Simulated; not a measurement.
`[OH][Sc]([Cl])[O][SiH3]` + `CCB(O)S` → `CCB(S)O[SiH3]` + `[OH][Sc]([OH])[Cl]`  (ligand exchange at the Si–O bond)

Computed with an electronic-structure code on PBE0-D4/def2-TZVP structures; ΔE is electronic, products minus reactants. CCSD(T)/CBS adds triple-zeta CCSD(T) − MP2 to the extrapolated MP2 energy (def2 sets, frozen cores). DFT in def2-TZVPP. For Sc outer-core shells are correlated without core-valence functions, which leaves a few kJ/mol of doubt a bond. Scalar relativity is left out up to krypton. One conformer a species, not always the lowest.

```
             level  ΔE (kcal/mol)
            PBE-D4            5.7
           PBE0-D4            5.8
            r2SCAN            6.3
              PBE0            6.5
    MP2/def2-TZVPP            5.9
CCSD(T)/def2-TZVPP            6.2
     HF/def2-QZVPP            7.1
    CCSD/CBS(def2)            6.2
```

Question: What does CCSD(T)/CBS give? (Best estimate.)

Answer: the program gave: +6.1 kcal/mol. The listed levels differ from it by -0.4, -0.3, 0.2, 0.4, -0.2, 0.1, 1.0, 0.1 kcal/mol.

Largest T1 diagnostic among the species: 0.015.

The D4 term adds −1.3 kcal/mol with B3LYP and −0.7 kcal/mol with PBE0; it sums over pairs of atoms, weighted by their polarisabilities, and B3LYP, whose exchange is more repulsive, gets the larger term. In def2-TZVPP, CCSD(T) changes the Hartree–Fock value by −0.8 kcal/mol (the triples alone add −0.1 kcal/mol) and MP2 changes it by −1.1 kcal/mol.

CCSD(T)/CBS has its own doubt, a few kJ/mol and more with outer-core shells, so smaller differences from it don't rank the levels.

B3LYP here is the variant with VWN-RPA as its local correlation; programs differ in this.

Wall times of runs on species here (6 to 15 atoms): PBE0-D4/def2-TZVPP single point (4 runs), 1.6 to 3.1 s each on 2 to 4 threads, plus one NVIDIA H100 GPU for one of the runs; PBE0-D4/def2-TZVP vibrational analysis (3 runs), 57 s to 3 min each on 2 to 4 threads. They ran on various AMD EPYC and Arm Neoverse processors (where recorded). Some hosts and some GPUs were shared with other jobs. The program was a development build.
